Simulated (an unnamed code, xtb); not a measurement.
**Two structures of CH4BIMg**

Structure X: a singlet given by its coordinates. Structure Y: `C[BH][Mg][I]`, a singlet. Both are isolated molecules in the gas phase, relaxed with PBE0-D3(BJ)/def2-SVP.

X (Å):

```
atom    x (Å)    y (Å)    z (Å)
   C  -1.5472  -1.1910   0.4965
   B  -1.9650  -2.6221   0.5160
   I  -0.5462  -1.4127  -4.0873
  Mg  -1.1537  -1.5206  -1.6065
   H  -1.1424  -3.5074   0.6716
   H  -3.1023  -2.9413   0.2170
   H  -0.5607  -0.8721   0.8687
   H  -2.2854  -0.3739   0.4682
```

Close contacts (Å): C1–B2 1.49, C1–Mg4 2.16, B2–Mg4 2.53, I3–Mg4 2.56, C1–H7 1.10, C1–H8 1.10, B2–H5 1.22, B2–H6 1.22.

Y (Å):

```xyz
8

C     0.8455    0.0137    0.1074
B    -0.5750   -0.2875    0.6747
I    -4.6981    2.0505   -0.4395
Mg   -2.5037    0.8137    0.1482
H     1.2618    0.6650    0.9103
H     1.5193   -0.8580    0.0695
H    -0.6269   -1.1457    1.5383
H     0.9171    0.5892   -0.8259
```

**Question.** Which of the two would you expect CCSD(T)/def2-SVP + ΔMP2/def2-TZVPP electronic energies to favour?

**Answer.** Structure X; the calculation gives E(Y) − E(X) = +0.950 eV.

Level by level:

```tsv
level	geometry	E(Y) − E(X) (eV)	departure from the last row (eV)	job, with rough time for the two
GFN2-xTB	GFN2-xTB	+0.576	−0.374	optimisation
HF/STO-3G	GFN2-xTB	+0.703	−0.247	single point, 2.9 s
r2SCAN-D4/def2-SVP	GFN2-xTB	+0.918	−0.032	single point, 13 s
PBE0-D3(BJ)/def2-SVP	PBE0-D3(BJ)/def2-SVP	+0.793	−0.157	optimisation, 3.6 min
HF/def2-SVP	PBE0-D3(BJ)/def2-SVP	+0.620	−0.330	part of the CCSD(T) run
MP2/def2-SVP	PBE0-D3(BJ)/def2-SVP	+0.945	−0.005	part of the CCSD(T) run
CCSD(T)/def2-SVP	PBE0-D3(BJ)/def2-SVP	+0.862	−0.088	single point
CCSD(T)/def2-SVP + ΔMP2/def2-TZVPP	PBE0-D3(BJ)/def2-SVP	+0.950		single point, 2.2 min
```

The levels shown agree on the order. The largest departure from CCSD(T)/def2-SVP + ΔMP2/def2-TZVPP is that of GFN2-xTB, 0.374 eV. The last row adds to CCSD(T) the change of the MP2 difference between the two basis sets, here +0.088 eV.

With harmonic frequencies from PBE0-D3(BJ)/def2-SVP (ideal gas, rigid rotor, one conformer each, 298.15 K, 1 atm): the zero-point term adds +0.034 eV; ΔH is +0.985 and ΔG +0.978 eV.

The correlated steps freeze 7 core orbitals; the filled d shell of I is correlated; the last core shell of Mg is correlated, in a basis made for valence electrons. Atoms past krypton carry core potentials in the def2 sets, other sets are all-electron and non-relativistic, and no spin–orbit term is included. Mirror images aren't counted in ΔG. Programs: unnamed code, xtb 6.7.1; the last row on 1 thread of AMD EPYC (Zen 3) on a shared host.
